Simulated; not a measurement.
Fr69+, 18 electrons, occupied as [Ar] (the NIST ground configuration).

Calculated with a radial shooting solver on a logarithmic mesh with Libxc functionals: scalar-relativistic Kohn-Sham, PBEsol, spin-polarised, spherical densities, finite nucleus; Fermi nuclear charge, rms radius 5.6951 fm.

Energy parts (eV):
part                       energy
total                  -508359.39
kinetic                 604439.78
electron-nucleus      -1156389.04
Hartree                  49379.04
exchange-correlation     -5789.17

Orbitals (lengths in bohr, moments of r in powers of bohr; <r^-3> diverges for s and p1/2):
orbital  occ.  eigenvalue (eV)  <r^-3>       <r^4>  <1/r>      <r>
1s          2        -107012.6       -   2.625e-07  111.3  0.01480
2s          2        -24119.03       -  0.00003544  26.41  0.06176
2p          6        -21285.24   38200  0.00003021  22.67  0.05662
3s          2        -9463.245       -    0.001005  10.43   0.1513
3p          6        -8644.279   10600    0.001073  9.371   0.1515

The highest occupied level is 3p at -8644.3 eV. The electron density at the nucleus is 4.438e+06 e/bohr^3 (large components only).

Timing: the run behind this took 0.11 s on one thread (processor not recorded).
